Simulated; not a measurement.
Results of a calculation; reference values are marked as such.
The nuclear charge of the hassium ion Hs+ is varied continuously with 107 electrons held in [Rn] 5f14 6d5 7s2. Level of theory: Dirac Kohn-Sham, PBE, spin-unpolarised, spherical densities, finite nucleus; open shells fill j = l - 1/2 first; Fermi nuclear charge, rms radius 5.97 fm (estimated from 0.836 A^(1/3) + 0.57 fm) (a radial shooting solver on a logarithmic mesh with Libxc functionals). By the Hellmann-Feynman theorem dE/dZ = E(electron-nucleus)/Z, the electronic potential at the nucleus (averaged over a nucleus of fixed radius).

\begin{tabular}{lrrrrr}
Z & E (hartree) & E(electron-nucleus)/Z (hartree) & HOMO & e(HOMO) (eV) & <r> HOMO (bohr) \\ \hline
107 & -41792.9026 & -1057.61 & 6d5/2 & -3.435 & 2.359 \\
107.2 & -42004.8427 & -1061.80 & 6d5/2 & -5.136 & 2.275 \\
107.4 & -42217.6224 & -1066.00 & 6d5/2 & -6.940 & 2.204 \\
107.6 & -42431.2456 & -1070.23 & 6d5/2 & -8.836 & 2.143 \\
107.8 & -42645.7158 & -1074.48 & 6d5/2 & -10.819 & 2.089 \\
108 & -42861.0370 & -1078.74 & 6d5/2 & -12.883 & 2.041 \\
108.2 & -43077.2130 & -1083.02 & 6d5/2 & -15.023 & 1.997 \\
108.4 & -43294.2480 & -1087.33 & 6d5/2 & -17.235 & 1.956 \\
108.6 & -43512.1459 & -1091.65 & 6d5/2 & -19.517 & 1.919 \\
108.8 & -43730.9110 & -1096.00 & 6d5/2 & -21.865 & 1.884 \\
109 & -43950.5476 & -1100.37 & 6d5/2 & -24.277 & 1.852 \\
\end{tabular}

The central difference of E at Z = 108 is -1078.743 hartree, to compare with the third column; the second derivative is -21.4 hartree.

Cost: 11 timed runs behind this took 0.18 to 0.21 s of wall time each (median 0.2 s), on one thread (processor not recorded).
